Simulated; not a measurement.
A set of 12 reactions (redistribution), with CCSD(T)/CBS values in kJ/mol:

```csv
reaction,ΔE
`Cl[SiH2]CBr` + `BC=O` → `O=C[SiH2]Cl` + `BCBr`,-11.1
`[F][Ti]([F])([I])[I]` + `[Cl][K]` → `[F][Ti]([F])([Cl])[I]` + `[K][I]`,-35.9
`O=C[SiH2][SiH](O)Cl` + `O[SiH](O)S[SiH3]` → `O[SiH](O)S[SiH](O)Cl` + `O=C[SiH2][SiH3]`,-21.4
`C[O][Al]([F])[SiH3]` + `COB(F)S` → `[F][Al]([F])[SiH3]` + `COB(S)OC`,-46.0
`B[SiH]([SiH3])[SiH3]` + `[OH][GeH2][CH2]Cl` → `[OH][GeH2][CH2][SiH3]` + `B[SiH]([SiH3])Cl`,-152.7
`[CH3][SnH2][I]` + `F/C=C/[SiH3]` → `[CH3][SnH2]/[CH]=C\F` + `[SiH3]I`,51.4
`F[SiH2]S[SiH](F)F` + `O[SiH2][SeH]` → `F[SiH](F)[SeH]` + `O[SiH2]S[SiH2]F`,-3.2
`N=[C]([SeH])[InH2]` + `[CH3][AlH][Br]` → `[Br][InH2]` + `[CH3][AlH][C](=N)[SeH]`,2.6
`Cl[SiH2]CBr` + `B[SiH2]/C=C/O` → `B[SiH2]CBr` + `O/C=C/[SiH2]Cl`,-10.5
`[CH3][SnH]([CH3])[Cl]` + `BO[SiH3]` → `[CH3][SnH]([Cl])[O][SiH3]` + `BC`,76.8
`F[SiH2]S[SiH](F)F` + `C[SiH2]O[SiH2]O` → `O[SiH2]O[SiH](F)F` + `C[SiH2]S[SiH2]F`,-33.3
`F[SiH2]O[SiH2]Cl` + `CN([SiH3])[SiH](O)O` → `CN([SiH3])[SiH2]Cl` + `O[SiH](O)O[SiH2]F`,-14.2
```

Computed with an electronic-structure code on PBE0-D4/def2-TZVP structures; ΔE is electronic, products minus reactants. CCSD(T)/CBS is the MP2 limit (def2-TZVPP, def2-QZVPP) plus CCSD(T) − MP2 in def2-TZVPP, frozen cores. This one scheme is used for every species. Double bonds are as drawn, so ΔE can hold a change between cis and trans. DFT in def2-TZVPP. B3LYP here is the variant with VWN-RPA as its local correlation; programs differ in this. Elements past krypton have def2 core potentials. For Br, Ge, I, In, K, Se, Sn, Ti outer-core shells are correlated without core-valence functions, which leaves a few kJ/mol of doubt a bond. Scalar relativity is left out up to krypton. One conformer a species, not always the lowest. Close contacts that the SMILES don't draw, and that count in the energies: Br···B 2.32 Å in `BCBr`.

Question: Give the mean, mean absolute and largest difference (level minus CCSD(T)/CBS, kJ/mol) for: r2SCAN-D4, PBE0-D4, B3LYP-D4, ωB97X-V, ωB97M-V, PBE, r2SCAN, HF/def2-TZVPP, CCSD/def2-TZVPP, CCSD(T)/def2-TZVPP, MP2/def2-QZVPP, SCS-MP2/def2-QZVPP, MP2/CBS(def2), CCSD/CBS(def2). (Estimate.)

Answer: The calculation gave: 
```
             level  mean  mean absolute  largest
         r2SCAN-D4   2.2            5.0     21.5
           PBE0-D4   2.5            4.8     20.9
          B3LYP-D4   0.4            3.2      6.5
           ωB97X-V   0.0            2.9    -14.2
           ωB97M-V   0.0            3.2    -14.0
               PBE   4.7            6.0     26.1
            r2SCAN   2.3            4.9     20.9
     HF/def2-TZVPP  -7.8           14.4    -70.8
   CCSD/def2-TZVPP  -1.6            3.9    -13.8
CCSD(T)/def2-TZVPP   0.0            2.4     -6.8
    MP2/def2-QZVPP   1.4            4.0     16.4
SCS-MP2/def2-QZVPP  -0.3            2.0     -7.9
     MP2/CBS(def2)   1.4            4.0     16.5
    CCSD/CBS(def2)  -1.6            2.5    -12.1
```

The largest T1 diagnostic in the set is 0.023, for `[F][Ti]([F])([Cl])[I]` (customary mark 0.02).

CCSD(T)/CBS is a level of theory with its own doubt, and the functionals carry their triple-zeta basis error, so these figures describe this set and don't rank the functionals.

Wall times of runs on species here (2 to 15 atoms): PBE0-D4/def2-TZVPP single point (46 runs), 0.9 to 13 s each on 2 to 4 threads, plus one NVIDIA H100 GPU for 4 of the runs; r2SCAN-D4/def2-TZVPP single point (46 runs), 1.5 to 15 s each on 2 to 4 threads, plus one NVIDIA H100 GPU for 4 of the runs; B97M-V/def2-TZVPP single point (34 runs), 2.3 to 16 s each on 2 to 4 threads, plus one NVIDIA H100 GPU for 2 of the runs; CCSD(T)/def2-QZVPP single point (6 runs), 4.1 to 22 s each on 2 to 4 threads, plus one NVIDIA H100 GPU for 4 of the runs; PBE0-D4/def2-TZVP relaxation (46 runs), 3.2 s to 2.4 min each on 2 to 4 threads, plus one NVIDIA H100 GPU for 5 of the runs; PBE0-D4/def2-TZVP vibrational analysis (33 runs), 12 s to 3.5 min each on 2 to 4 threads, plus one NVIDIA H100 GPU for one of the runs. They ran on various AMD EPYC, Arm Neoverse and Intel Xeon processors (where recorded). Some hosts and some GPUs were shared with other jobs. The program was a development build.
